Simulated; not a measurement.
`BC([SiH3])BCl` + `C[S][ZnH]` → `CSBCl` + `B[CH]([SiH3])[ZnH]`  (redistribution)

Isolated molecules relaxed with PBE0-D4/def2-TZVP; ΔE leaves out vibrations. CCSD(T)/CBS is the MP2 limit (def2-TZVPP, def2-QZVPP) plus CCSD(T) − MP2 in def2-TZVPP, frozen cores. DFT in def2-TZVPP. Scalar relativity is left out up to krypton. One conformer a species, not always the lowest.

```csv
level,ΔE (kcal/mol)
r2SCAN-D4,0.0
PBE0,0.3
```

(1) What does CCSD(T)/CBS give? (Estimate.)

Largest T1 diagnostic among the species: 0.014.

Results:

(1) The program gave: +0.4 kcal/mol. The listed levels differ from it by -0.4, -0.1 kcal/mol.

In def2-TZVPP, CCSD(T) changes the Hartree–Fock value by −4.6 kcal/mol (the triples alone add −0.9 kcal/mol) and MP2 changes it by −4.9 kcal/mol. From PBE to PBE0 (25 % exact exchange), in def2-TZVPP and without D4, ΔE moves by +0.9 kcal/mol.

CCSD(T)/CBS has its own doubt, a few kJ/mol, so smaller differences from it don't rank the levels.

Wall times of runs on species here: CCSD(T)/def2-TZVPP single point (2 runs), 1.8 to 3.1 min each. They ran on 2 to 4 threads of Arm Neoverse V1 (where recorded). Some shared hosts; development build.
